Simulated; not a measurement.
Basis-set extrapolation for C₂H₆AlFO, SMILES `C[O][Al]([CH3])[F]` (PBE0-D4/def2-TZVP geometry, frozen core, the Gaussian-basis code of the program). Multiplicity 1, RHF reference.

|  | def2-TZVPP | def2-QZVPP |
| --- | --- | --- |
| HF | -495.705318 | -495.725375 |
| MP2 correlation | -0.916550 | -0.988889 |
| CCSD(T) correlation | -0.980025 | not run |

Energies in hartree. Use E(X) = E(∞) + A·exp(−7.88·√X) for Hartree–Fock and E(X) = E(∞) + B·X^(−2.97) for correlation, with X = 3 and 4, and add CCSD(T) minus MP2 of the smaller set to the MP2 limit.

Question: What is the CCSD(T) energy at the basis-set limit?

Answer: HF limit: -495.725375 + (-0.020057) × 0.13774 = -495.72814. MP2 limit: -0.988889 + (-0.072339) × 0.74074 = -1.04247. Higher-order term: -0.980025 − (-0.916550) = -0.06348. Total: -496.83409 hartree, 93.3 kcal/mol below CCSD(T)/def2-TZVPP.

Wall-clock times of runs on this molecule (11 atoms): PBE0-D4/def2-TZVPP single point, 1.9 s; CCSD(T)/def2-TZVPP single point, 1.8 min. They ran on 4 threads of Arm Neoverse V2. The hosts were shared, so the times are rough. The program was a development build.
